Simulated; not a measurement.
# Exact exchange and the HOMO–LUMO gap of C3H2F4 ((1e)-1,3,3,3-tetrafluoro-1-propene)

C3H2F4: 9 atoms, total charge 0, spin state singlet. SMILES: `F/C=C/C(F)(F)F`. Geometry: relaxed at PBE0-D4/def2-TZVP.

The HOMO–LUMO gap y, in eV, basis 6-31G(d); a is the functional's share of exact exchange. Programs: an electronic-structure code.

| functional | program | a | y (eV) |
| --- | --- | --- | --- |
| r2SCAN | unnamed code | 0 | 6.12 |
| PBE | unnamed code | 0 | 5.63 |
| B3LYP | unnamed code | 0.2 | ? |
| r2SCAN0 | unnamed code | 0.25 | 8.35 |
| PBE0 | unnamed code | 0.25 | 8.04 |
| BHLYP | unnamed code | 0.5 | 10.44 |

Q: Fit y = c + s·a to the known rows and predict B3LYP.

A: 
1. Means of the 5 rows: a = 0.2000, y = 7.716.
2. Σ(Δa)² = 0.175, Σ(Δa·Δy) = 1.6015, so the slope is 1.6015/0.175 = 9.1514.
3. Intercept: 7.716 − (9.1514) × 0.2000 = 5.886. The largest residual of the fit is 0.26.
4. B3LYP: 5.886 + (9.1514) × 0.2 = 7.72 eV.

The run gave 7.54 eV, so the prediction is off by +0.18 eV, within the largest residual. Exact exchange lowers occupied levels and raises empty ones. The rows mix families of semi-local functionals, which the line can't see.

Timing: 6 timed runs behind this (inputs of 9 atoms) needed 8.4 to 21 s of wall time each (median 11 s), on one thread of Arm Neoverse V1. Launch command of the longest: `dft run molecule.yaml --threads 1 --pin off --max-ram 3480MiB --events-out events.jsonl --progress --plain --runs-dir runs`. The hosts were shared, and the program was a development build.
